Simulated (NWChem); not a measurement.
Molecule: CH₈BN; SMILES of its parts BC.N

```xyz
11

B      0.7015    -0.0777     0.0000
H      1.3812     0.0424    -1.0181
H      1.3812     0.0424     1.0181
C     -0.2746    -1.3592     0.0000
H      0.3288    -2.2818     0.0000
H     -0.9278    -1.4225    -0.8907
H     -0.9278    -1.4225     0.8907
N     -0.2460     1.2688     0.0000
H     -0.8486     1.2944    -0.8243
H      0.3234     2.1152     0.0000
H     -0.8486     1.2944     0.8243
```
Atoms are numbered in this order, from 1.

Program: NWChem. Geometry: optimised at PBE0/def2-SVP.

For level B3LYP/def2-SVP:

```yaml
highest occupied level (eV): -6.99
orbital gap (eV): 7.23
dipole (D): 5.33
```

Estimate the same quantities for level KT2/def2-SVP.

The highest occupied level (eV) comes out as -5.89. The orbital gap (eV) comes out as 5.57 and the dipole (D) is 5.20.
